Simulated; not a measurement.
[Ni(MeOH)6]2+ (C6H24NiO6²⁺): single points at one geometry.

```yaml
crystal:
  periodic: [false, false, false]
  atoms:
    - {symbol: Ni, position_ang: [0.008968, -0.236196, -0.221767]}
    - {symbol: O, position_ang: [0.223380, -0.082928, 1.835544]}
    - {symbol: C, position_ang: [1.242978, 0.732232, 2.470759]}
    - {symbol: H, position_ang: [0.103860, -0.896369, 2.363203]}
    - {symbol: H, position_ang: [1.009386, 0.845661, 3.547139]}
    - {symbol: H, position_ang: [1.208316, 1.724906, 1.989279]}
    - {symbol: H, position_ang: [2.250583, 0.288401, 2.344246]}
    - {symbol: O, position_ang: [-0.466833, -0.523878, -2.243686]}
    - {symbol: C, position_ang: [-1.180629, 0.422998, -3.078708]}
    - {symbol: H, position_ang: [0.218943, -0.965510, -2.783308]}
    - {symbol: H, position_ang: [-0.520862, 1.250019, -3.415871]}
    - {symbol: H, position_ang: [-2.014352, 0.823416, -2.473634]}
    - {symbol: H, position_ang: [-1.598025, -0.092624, -3.966234]}
    - {symbol: O, position_ang: [2.028216, 0.094002, -0.574349]}
    - {symbol: C, position_ang: [2.767277, 1.314225, -0.827031]}
    - {symbol: H, position_ang: [2.496963, -0.663424, -0.975592]}
    - {symbol: H, position_ang: [3.798331, 1.222638, -0.432085]}
    - {symbol: H, position_ang: [2.246565, 2.124114, -0.286879]}
    - {symbol: H, position_ang: [2.802164, 1.547813, -1.911125]}
    - {symbol: O, position_ang: [-2.003517, -0.684389, 0.008529]}
    - {symbol: C, position_ang: [-2.786685, -0.953569, 1.196664]}
    - {symbol: H, position_ang: [-2.394748, -1.147487, -0.757880]}
    - {symbol: H, position_ang: [-3.846631, -0.683057, 1.021532]}
    - {symbol: H, position_ang: [-2.382588, -0.314695, 2.001672]}
    - {symbol: H, position_ang: [-2.718924, -2.020943, 1.493177]}
    - {symbol: O, position_ang: [-0.342258, 1.806875, -0.235525]}
    - {symbol: C, position_ang: [-1.449180, 2.424998, 0.472388]}
    - {symbol: H, position_ang: [-0.207798, 2.283353, -1.077777]}
    - {symbol: H, position_ang: [-1.293136, 3.520169, 0.519693]}
    - {symbol: H, position_ang: [-1.443823, 2.016484, 1.497876]}
    - {symbol: H, position_ang: [-2.417165, 2.197988, -0.016961]}
    - {symbol: O, position_ang: [0.607496, -2.241618, -0.322362]}
    - {symbol: C, position_ang: [1.366267, -2.939400, 0.697591]}
    - {symbol: H, position_ang: [-0.034064, -2.863865, -0.719175]}
    - {symbol: H, position_ang: [0.719661, -3.260050, 1.540989]}
    - {symbol: H, position_ang: [2.142039, -2.240162, 1.058442]}
    - {symbol: H, position_ang: [1.859855, -3.830139, 0.261207]}
basis:
  gaussian: {orbitals: def2-SVP, initial_orbitals: start.molden}
total_charge: 2
magnetization: {spin_polarized: true, initial_magnetization: 2}
hamiltonian: {xc: {name: LC-wPBE, parameters: {omega: 0.2/bohr}}}
scf: {omitted_lower_state_checks: [starts]}
output: {orbitals: {seedname: orbitals}}
```

The file start.molden holds the orbitals of an earlier run on this structure, at another level or in another basis.

```sh
$ dft run in.yaml --threads 2 --pin off --events-out ev --progress --plain --max-ram 31744MiB --backend cuda --devices 0, --max-vram 18GiB
```

Output, abridged:

```
Functional definition: LC-wPBE
3590 factors; their error is unknown
575 factors; integrals over basis functions are off by at most 1.8e-6 eV
mean field evaluation 1: about -59883.6656 eV, gradient 1.1e1 eV
mean field evaluation 2: about -59884.3347 eV, gradient 5.3e-1 eV
mean field evaluation 4: about -59884.2113 eV, gradient 5.8e-3 eV
mean field -59884.21133775 eV, -2200.7041756860 hartree, gradient 2.0e-5 eV, S^2 2.001249; 0 other end points of the search recorded, 0 dependent functions left out
reference -59884.21133780 eV, -2200.7041756878 hartree; 68, 66 occupied and 251, 253 virtual orbitals, 3590 factors
Total energy: -59884.21133780 eV, -2200.7041756878 hartree
Checks for a lower state left out: starts
```

Run time 3.8 s (2 threads of AMD EPYC 7R13 on a shared host and a share (18 GiB) of an NVIDIA H100 80GB HBM3), peak host memory 1.1 GiB.

First input, but with `hamiltonian: {xc: pbe, dispersion: d4}` (abridged; 2.9 s):

```
Functional definition: PBE
mean field -59876.98880612 eV, -2200.4387525442 hartree, gradient 2.6e-5 eV, S^2 2.001236
Total energy: -59877.88269914 eV, -2200.4716025069 hartree
Checks for a lower state left out: starts
```

Geometry: PBE-D4/def2-SVP.
